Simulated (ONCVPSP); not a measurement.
neptunium (Np): one change to an ONCV potential, before and after

```
Element                 : neptunium (Np)
Generator               : ONCVPSP 4.0.1
Type                    : optimised norm-conserving Vanderbilt (ONCV)
Functional              : PBE
Relativity              : scalar-relativistic
Frozen core             : [Xe] 4f14
Valence charge          : 25
Reference configuration : 5d10 5f3.5 6s2 6p6 6d1.5 7s2
Partial waves           : 6s+7s: rc 2.10 bohr, ncon 3, nbas 6, qcut 4.6 1/bohr, 2 projectors; 6p: rc 2.00 bohr, ncon 3, nbas 7, qcut 3.7 1/bohr, 1 projector; 5d+6d: rc 1.60 bohr, ncon 4, nbas 8, qcut 8.7 1/bohr, 2 projectors; 5f: rc 1.30 bohr, ncon 4, nbas 8, qcut 7.4 1/bohr, 2 projectors, debl 1.5 Ha
Local potential         : polynomial inside 1.00 bohr (lpopt 5, dvloc0 0 Ha)
Core correction         : Teter function, fcfact 5, rcfact 1.3
```

All-electron outer shells of the reference configuration (PBE, scalar-relativistic, ld1.x):

```csv
shell,level (eV),outermost node (bohr),outermost maximum (bohr)
5p,-219.66,0.40,0.69
5d,-106.83,0.42,0.78
6s,-51.40,0.76,1.31
6p,-25.07,0.87,1.58
5f,-5.85,0.43,1.00
7s,-4.50,1.70,3.38
6d,-2.67,1.04,2.29
```

Change: s: qcut 5.9; p: qcut 4.8; d: qcut 11.2; f: qcut 9.5.

Cutoffs: the cutoffs (Ha) at which the residual kinetic energy of the hardest occupied pseudo-wave falls to 1 and 0.1 mHa per electron; they do not see the model core or the augmentation charge, which bear on the density cutoff. Errors are all-electron minus pseudo energies relative to the spin-unpolarised reference configuration.

Q: How do hardness, ghosts and transferability respond?

A: The potential gets softer (155 Ha and 194 Ha → 60 Ha and 150 Ha); both files keep a bound ghost (p, s); of the 3 tests that both files solve, the error grows in 3 and shrinks in 0 by more than 15 % and 0.3 meV (median size 12.3 → 20.0 meV); the range in which the s phases agree widens (upper end 3.4 → 4.8).

| quantity | base | changed |
| --- | --- | --- |
| cutoff, loose | 155 Ha | 60 Ha |
| cutoff, tight | 194 Ha | 150 Ha |
| loose cutoff by channel | s 8.8 Ha, p 21 Ha, d 34 Ha, f 155 Ha | s 12 Ha, p 10 Ha, d 43 Ha, f 60 Ha |
| bound ghosts | s, p | s, p |
| GHOST(+) flags under 300 eV | none | s at 151.0 eV |
| tests with a reliable result | 3 of 4 | 3 of 4 |
| error for 5d10 5f4 6s2 6p6 6d1 7s2, meV [ΔE -1.32 eV] | -12 | -18 |
| error for 5d10 5f4 6s2 6p6 6d1 7s1, meV [ΔE 5.50 eV] | -12 | -20 |
| error for 5d10 5f4 6s2 6p6 6d1 7s0, meV [ΔE 17.75 eV] | -15 | -24 |
| s: phases at 2.13 bohr within 0.05 rad from the reference energy up to (Ha; the scan ends near 5) | 3.4 | 4.8 |
| p: phases at 2.03 bohr within 0.05 rad from the reference energy up to (Ha; the scan ends near 5) | 0.8 | 1.0 |
| d: phases at 1.62 bohr within 0.05 rad from the reference energy up to (Ha; the scan ends near 5) | to the end of the scan | to the end of the scan |
| f: phases at 1.32 bohr within 0.05 rad from the reference energy up to (Ha; the scan ends near 5) | to the end of the scan | to the end of the scan |
| rms error of d²Exc/dni dnj with the model core, mHa | 1.63 | 1.20 |

 A true bound ghost makes a file unfit for plane-wave use even where its test errors are small: the radial tests pick states by their node count and pass the ghost by.

The phases are scanned on a grid, which can step over a narrow ghost, so a range of agreement may be shorter than given.

Of two timed runs behind this, the shorter took 4.6 s of wall time and the longer 4.7 s, on one thread (processor not recorded).
